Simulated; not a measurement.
Consider the ligand exchange at a B–O bond: `CB(O)[SiH3]` + H₂S → `CB([SiH3])S` + H₂O.

Computed with an electronic-structure code on PBE0-D4/def2-TZVP structures; ΔE is electronic, products minus reactants. CCSD(T)/CBS is the MP2 limit (def2-TZVPP, def2-QZVPP) plus CCSD(T) − MP2 in def2-TZVPP, frozen cores. This one scheme is used for every species. DFT in def2-TZVPP. B3LYP here is the variant with VWN-RPA as its local correlation; programs differ in this. HSE06 is defined as in plane-wave codes. Each species was taken in one conformer, which may not be the lowest.

```csv
level,ΔE (kcal/mol),difference from CCSD(T)/CBS
LDA (SPW92),9.7,1.2
r2SCAN-D4,9.3,0.8
B3LYP-D4,10.2,1.7
HSE06-D4,8.3,-0.2
ωB97X-V,10.6,2.1
ωB97M-V,10.6,2.1
PBE-QIDH,8.7,0.2
revPBE,9.1,0.6
r2SCAN,9.5,1.0
B3LYP,11.8,3.3
CAM-B3LYP,12.9,4.4
CCSD(T)/def2-SVP,13.2,4.7
MP2/def2-TZVPP,8.2,-0.3
SCS-MP2/def2-QZVPP,9.2,0.7
HF/CBS(def2),13.8,5.3
CCSD/CBS(def2),9.3,0.8
CCSD(T)/CBS,8.5,0
```

Largest T1 diagnostic among the species: 0.014.

In def2-TZVPP, CCSD(T) changes the Hartree–Fock value by −3.9 kcal/mol (the triples alone add −0.8 kcal/mol) and MP2 changes it by −5.4 kcal/mol. At CCSD(T), def2-SVP lies +4.7 kcal/mol from the extrapolated value and def2-TZVPP +1.2 kcal/mol. Leaving LDA and LC-ωPBE aside and taking each functional with its dispersion term where it has one, the values, not all of them listed here, spread over 4.6 kcal/mol, from revPBE-D4 to CAM-B3LYP-D4.

CCSD(T)/CBS has its own doubt, a few kJ/mol and more with outer-core shells, so smaller differences from it don't rank the levels.

Wall times of runs on species here (3 to 11 atoms): revPBE-D4/def2-TZVPP single point (4 runs), 0.15 to 2.8 s each; B3LYP-D4/def2-TZVPP single point (4 runs), 0.25 to 7 s each; B97M-V/def2-TZVPP single point (4 runs), 0.55 to 12 s each; CCSD(T)/def2-TZVPP single point (4 runs), 0.3 s to 5.2 min each. They ran on 2 threads of AMD EPYC 7R32 or Intel Xeon Platinum 8259CL (where recorded). Some hosts were shared, so the times are rough. The program was a development build.
